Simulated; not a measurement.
Input (PBE-QIDH/def2-TZVPD):

Input:
```yaml
crystal:
  periodic: [false, false, false]
  atoms:
    - {symbol: K, position_ang: [-0.00000000, -0.00000000, -0.89756538]}
    - {symbol: O, position_ang: [0.00000000, 0.00000000, 1.78623276]}
    - {symbol: H, position_ang: [0.00000000, 0.00000000, 2.76388022]}
basis:
  gaussian:
    orbitals: def2-TZVPD
hamiltonian:
  xc: {name: PBE-QIDH}
total_charge: 1
magnetization: {spin_polarized: true, initial_magnetization: 1}
correlation: {electrons: outside_noble_gas}
```

End of the output:

```
integrals: 0.04 GiB planned
666 factors; integrals over basis functions are off by at most 1.4e-3 eV
mean field: 0.31 GiB planned
mean field evaluation 1: about -18362.6822 eV, gradient 4.5e1 eV
mean field evaluation 2: about -18362.7288 eV, gradient 4.4e1 eV
mean field evaluation 4: about -18368.9903 eV, gradient 1.3e0 eV
mean field evaluation 8: about -18369.0162 eV, gradient 1.7e-2 eV
mean field evaluation 16: about -18369.0162 eV, gradient 4.0e-5 eV
mean field -18369.01620541 eV, -675.0488945826 hartree, gradient 8.4e-6 eV, S^2 0.754588; 0 other end points of the search recorded, 0 dependent functions left out
10 core orbitals not correlated, not the lowest: weight in the atoms' cores, before any rotation towards them, 0.993 or more for the frozen orbitals, at most 0.004 for the correlated occupied ones
reference -18369.01621574 eV, -675.0488949621 hartree; 4, 3 occupied and 71, 72 virtual orbitals, 666 factors
second order -5.90702163 eV of doubles, -0.00000000 eV of singles
Total energy: -18370.98522295 eV, -675.1212546424 hartree
```
